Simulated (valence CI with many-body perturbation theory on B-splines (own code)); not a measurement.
## Rg104+: calculated level list

Method: valence CI with perturbative core correlation (CI+MBPT): five valence electrons over a frozen Dirac-Fock core [He], radial functions for each j: 9 s, 9 p, 8 d, 6 f, 3 g, 1 h, with the one-electron correlation potential Σ1, the two-electron term Σ2, the three-electron term Σ3, Breit, model QED; selected CI, second order for the rest (own B-spline code, finite nucleus).

No measured spectrum was set against this ion. As an estimate, large intervals hold to a few tenths of a per cent, small ones and those within an open d or f shell to about a per cent. Among the levels kept, up to 1800 cm⁻¹ of a level comes from second order outside the variational space, and about a tenth of that is noise between levels of different J, which matters for small intervals. The start configuration was taken from a lighter ion of the sequence.

Levels 1 to 45 of 75, with energies above the lowest level, (2s^2 2p1/2^2 2p3/2) J=3/2. "Leading %" is the weight of the configuration and term that name the level; weights of strongly mixed levels are sums over their largest components and can fall short. In the jj column 3d3/2^4 stands for four electrons in 3d with j = 3/2.

```
No.  Configuration  Term    J  E (eV)  Leading %                      Leading jj     Second component
  1        2s2 2p3   2P°  3/2       0         50      2s^2 2p1/2^2 2p3/2 (100 %)     28 % 2s2 2p3 2D°
  2        2s2 2p3   4S°  3/2   10579         56      2s^2 2p1/2 2p3/2^2 (100 %)     44 % 2s2 2p3 2D°
  3        2s2 2p3   2D°  5/2   10591        100      2s^2 2p1/2 2p3/2^2 (100 %)                     
  4        2s2 2p3   2P°  1/2   10704        100      2s^2 2p1/2 2p3/2^2 (100 %)                     
  5         2s 2p4    4P  5/2   11201         67      2s 2p1/2^2 2p3/2^2 (100 %)       33 % 2s 2p4 2D
  6         2s 2p4    2S  1/2   11401         66      2s 2p1/2^2 2p3/2^2 (100 %)       23 % 2s 2p4 4P
  7         2s 2p4    2P  3/2   11404         55      2s 2p1/2^2 2p3/2^2 (100 %)       34 % 2s 2p4 2D
  8     2s2 2p2 3s    4P  1/2   18738         45         2s^2 2p1/2^2 3s (100 %)   33 % 2s2 2p2 3s 2S
  9     2s2 2p2 3p   2P°  1/2   18927         48      2s^2 2p1/2^2 3p1/2 (100 %)  37 % 2s2 2p2 3p 4D°
 10        2s2 2p3   2P°  3/2   21356         50             2s^2 2p3/2^3 (99 %)     28 % 2s2 2p3 2D°
 11         2s 2p4    4P  3/2   21865         88        2s 2p1/2 2p3/2^3 (100 %)        8 % 2s 2p4 2D
 12         2s 2p4    2D  5/2   21900         67        2s 2p1/2 2p3/2^3 (100 %)       33 % 2s 2p4 4P
 13         2s 2p4    2D  3/2   22049         58        2s 2p1/2 2p3/2^3 (100 %)       41 % 2s 2p4 2P
 14         2s 2p4    2P  1/2   22053         66        2s 2p1/2 2p3/2^3 (100 %)       34 % 2s 2p4 4P
 15     2s2 2p2 3p   2P°  3/2   22058         37      2s^2 2p1/2^2 3p3/2 (100 %)  19 % 2s2 2p2 3p 4D°
 16     2s2 2p2 3d    2D  3/2   22201         44      2s^2 2p1/2^2 3d3/2 (100 %)   31 % 2s2 2p2 3d 4F
 17            2p5   2P°  3/2   22743         99          2p1/2^2 2p3/2^3 (99 %)                     
 18     2s2 2p2 3d    2D  5/2   22834         38      2s^2 2p1/2^2 3d5/2 (100 %)   17 % 2s2 2p2 3d 4D
 19     2s2 2p2 4s    4P  1/2   28537         45         2s^2 2p1/2^2 4s (100 %)   33 % 2s2 2p2 4s 2S
 20     2s2 2p2 4p   2P°  1/2   28609         48      2s^2 2p1/2^2 4p1/2 (100 %)  37 % 2s2 2p2 4p 4D°
 21     2s2 2p2 3s    4P  3/2   29372         88     2s^2 2p1/2 2p3/2 3s (100 %)    9 % 2s2 2p2 3s 2P
 22     2s2 2p2 3s    2D  5/2   29382         66     2s^2 2p1/2 2p3/2 3s (100 %)   34 % 2s2 2p2 3s 4P
 23     2s2 2p2 3s    2P  1/2   29390         67     2s^2 2p1/2 2p3/2 3s (100 %)   33 % 2s2 2p2 3s 4P
 24     2s2 2p2 3s    2D  3/2   29398         64     2s^2 2p1/2 2p3/2 3s (100 %)   36 % 2s2 2p2 3s 2P
 25     2s2 2p2 3p   4P°  1/2   29551         50  2s^2 2p1/2 2p3/2 3p1/2 (100 %)  28 % 2s2 2p2 3p 4D°
 26     2s2 2p2 3p   4D°  3/2   29553         52  2s^2 2p1/2 2p3/2 3p1/2 (100 %)  24 % 2s2 2p2 3p 2D°
 27     2s2 2p2 3p   2F°  5/2   29557         51  2s^2 2p1/2 2p3/2 3p1/2 (100 %)  30 % 2s2 2p2 3p 2D°
 28     2s2 2p2 3p   2P°  3/2   29672         43   2s^2 2p1/2 2p3/2 3p1/2 (98 %)  22 % 2s2 2p2 3p 2D°
 29     2s2 2p2 4p   2P°  3/2   29894         34       2s^2 2p1/2^2 4p3/2 (93 %)  17 % 2s2 2p2 4p 4D°
 30      2s 2p3 3s   4P°  5/2   29928         50     2s 2p1/2^2 2p3/2 3s (100 %)   23 % 2s 2p3 3s 6S°
 31     2s2 2p2 4d    2D  3/2   29953         44      2s^2 2p1/2^2 4d3/2 (100 %)   31 % 2s2 2p2 4d 4F
 32      2s 2p3 3s   2P°  3/2   29995         33      2s 2p1/2^2 2p3/2 3s (93 %)   20 % 2s 2p3 3s 4S°
 33      2s 2p3 3s   2P°  1/2   30109         44     2s 2p1/2^2 2p3/2 3s (100 %)   28 % 2s 2p3 3s 4D°
 34      2s 2p3 3p    2D  5/2   30127         28  2s 2p1/2^2 2p3/2 3p1/2 (100 %)    19 % 2s 2p3 3p 4D
 35      2s 2p3 3p    4P  3/2   30136         30  2s 2p1/2^2 2p3/2 3p1/2 (100 %)    18 % 2s 2p3 3p 6P
 36      2s 2p3 3s   2P°  3/2   30136         41      2s 2p1/2^2 2p3/2 3s (99 %)   20 % 2s 2p3 3s 4S°
 37     2s2 2p2 4d    2D  5/2   30224         38      2s^2 2p1/2^2 4d5/2 (100 %)   17 % 2s2 2p2 4d 4D
 38     2s2 2p2 4f   2F°  5/2   30245         43      2s^2 2p1/2^2 4f5/2 (100 %)  29 % 2s2 2p2 4f 4G°
 39      2s 2p3 3p    2P  1/2   30294         37  2s 2p1/2^2 2p3/2 3p1/2 (100 %)    19 % 2s 2p3 3p 4P
 40      2s 2p3 3p    2D  3/2   30295         37  2s 2p1/2^2 2p3/2 3p1/2 (100 %)    20 % 2s 2p3 3p 4F
 41     2s2 2p2 4f   2F°  7/2   30366         39      2s^2 2p1/2^2 4f7/2 (100 %)  17 % 2s2 2p2 4f 2G°
 42     2s2 2p2 3p   4D°  5/2   32676         50  2s^2 2p1/2 2p3/2 3p3/2 (100 %)  37 % 2s2 2p2 3p 4P°
 43     2s2 2p2 3p   2P°  1/2   32680         38  2s^2 2p1/2 2p3/2 3p3/2 (100 %)  29 % 2s2 2p2 3p 4P°
 44     2s2 2p2 3p   2F°  7/2   32681         66  2s^2 2p1/2 2p3/2 3p3/2 (100 %)  34 % 2s2 2p2 3p 4D°
 45     2s2 2p2 3p   2D°  3/2   32682         52  2s^2 2p1/2 2p3/2 3p3/2 (100 %)  22 % 2s2 2p2 3p 2P°
```

The ionisation energy to 2s2 2p2 3P_0 of the next ion comes out as 39830 eV. All 75 levels together are meant to be complete up to 33508 eV.

Run time: the run behind this took 2.4 min on one thread of Arm Neoverse V2. The host was shared, so the time is rough.
